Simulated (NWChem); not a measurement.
|  | SMILES | formula | geometry optimised at |
|---|---|---|---|
| A | [F][Sc]([F])[Cl] | ScClF2 | PBE0/def2-SVP |
| B | FB(F)Cl | BClF2 | PBE0/def2-SVP |
| C | [AsH3] | AsH3 | PBE0/def2-SVP |
| D | [BiH3] | BiH3 | PBE0/def2-SVP |

Task: Rank by static isotropic polarisability, lowest first, as NWChem gives it at CAM-B3LYP/def2-SVPD; def2 core potentials past Kr.

Result: B (28.1 bohr³), C (34.6 bohr³), A (42.3 bohr³), D (51.1 bohr³)
